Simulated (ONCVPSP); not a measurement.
## Po (Z = 84): variants of one ONCV potential

Base potential:

```json
{
 "Element": "Po (Z = 84)",
 "Generator": "ONCVPSP 4.0.1",
 "Type": "optimised norm-conserving Vanderbilt (ONCV)",
 "Functional": "PBEsol",
 "Relativity": "fully relativistic",
 "Frozen core": "[Xe] 4f14 5d10",
 "Valence charge": "6",
 "Reference configuration": "6s1 6p5",
 "Partial waves": "6s: rc 1.65 bohr, ncon 3, nbas 6, qcut 3.4 1/bohr, 1 projector; 6p: rc 2.45 bohr, ncon 4, nbas 7, qcut 4 1/bohr, 2 projectors, debl 2.7 Ha",
 "Local potential": "polynomial inside 1.60 bohr (lpopt 5, dvloc0 0 Ha)",
 "Core correction": "polynomial model core, fcfact 0.45"
}
```

Open shells are filled in proportion to 2j + 1.

Cutoffs, loose and tight: the cutoffs (Ha) at which the residual kinetic energy of the hardest occupied pseudo-wave falls to 1 and 0.1 mHa per electron. They do not see the model core or the augmentation charge, which bear on the density cutoff. Test errors are all-electron minus pseudo excitation energies from the reference, over the configurations 6s2 6p4; 6s2 6p3; 6s2 6p2; 6s2 6p1. A dash means not determined; rows that change the core or the reference have their own tests. The largest error is taken over the tests solved by every variant that gives reliable tests at all: 6s2 6p1; 6s2 6p2; 6s2 6p3.

A true bound ghost makes a file unfit for plane-wave use even where its test errors are small: the radial tests pick states by their node count and pass the ghost by.

```tsv
change	outcome	cutoff, loose	cutoff, tight	bound ghosts	GHOST(+) flags above zero	largest test error (meV)
base	generated	14 Ha	28 Ha	s	p3/2, p1/2	-102
scalar-relativistic	generated	14 Ha	28 Ha	s	p	-119
s: qcut 3; p: qcut 3.5	generated	25 Ha	32 Ha	s	p3/2, p1/2	-107
p: nbas 8	generated	14 Ha	28 Ha	s	p3/2, p1/2	-105
local potential polynomial inside 1.65 bohr (lpopt 5, dvloc0 3 Ha)	generated	14 Ha	28 Ha	s	p3/2, p1/2	-88
```

**Question.** What comes out with this change to the base: all radii but the core radius scaled by about 1.25 (s 2.06, p 3.06 bohr); local potential polynomial inside 2.00 bohr (lpopt 5, dvloc0 0 Ha)?

**Answer.** outcome: generated; cutoff, loose: 11 Ha; cutoff, tight: 24 Ha; bound ghosts: s; GHOST(+) flags above zero: p3/2; largest test error (meV): -152.

Cost: 6 timed runs behind this took 6.2 to 8.6 s of wall time each (median 8.1 s), on one thread (processor not recorded).
